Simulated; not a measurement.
Reactions of `[SiH3]C[SiH2][SeH]`.

Gas-phase electronic energies from the program, PBE0-D4/def2-TZVP geometries. CCSD(T)/CBS is the MP2 limit (def2-TZVPP, def2-QZVPP) plus CCSD(T) − MP2 in def2-TZVPP, frozen cores. This one scheme is used for every species. Elements past krypton have def2 core potentials. For In, Se outer-core shells are correlated without core-valence functions, which leaves a few kJ/mol of doubt a bond. Scalar relativity is left out up to krypton. Each species was taken in one conformer, which may not be the lowest.

(1) Order these by ΔE at CCSD(T)/CBS, lowest first. (Best estimate.)
A. `[SiH3]C[SiH2][SeH]` + CH₃OH → `CO[SiH2][SeH]` + `C[SiH3]`
B. `[SiH3]C[SiH2][SeH]` + `[NH2][AlH][OH]` → `[NH2][Al]([OH])[CH2][SiH3]` + `[SiH3][SeH]`
C. `[SiH3]C[SiH2][SeH]` + `N[SiH2]CF` → `N[SiH2][SiH2][SeH]` + `FCC[SiH3]`
D. `[SiH3]C[SiH2][SeH]` + NH₃ → `NC[SiH3]` + `[SiH3][SeH]`
E. `[SiH3]C[SiH2][SeH]` + H–F → `F[SiH2][SeH]` + `C[SiH3]`
F. `[SiH3]C[SiH2][SeH]` + `C#[C][In]([F])[F]` → `C#C[SiH2]C[SiH3]` + `[F][In]([F])[SeH]`

Largest T1 diagnostic: 0.017, for `C#[C][In]([F])[F]`.

Answers

(1) E (-123.9 kJ/mol), A (-84.0 kJ/mol), F (-60.0 kJ/mol), B (-3.3 kJ/mol), C (+25.6 kJ/mol), D (+109.6 kJ/mol).

Wall-clock times of runs on species here (2 to 13 atoms): PBE0-D4/def2-TZVPP single point (17 runs), 0.15 to 4.5 s each; PBE0-D4/def2-TZVP vibrational analysis (15 runs), 1.2 s to 3.4 min each. They ran on 2 to 4 threads of various AMD EPYC, Arm Neoverse and Intel Xeon processors (where recorded). Some hosts were shared, and the program was a development build.
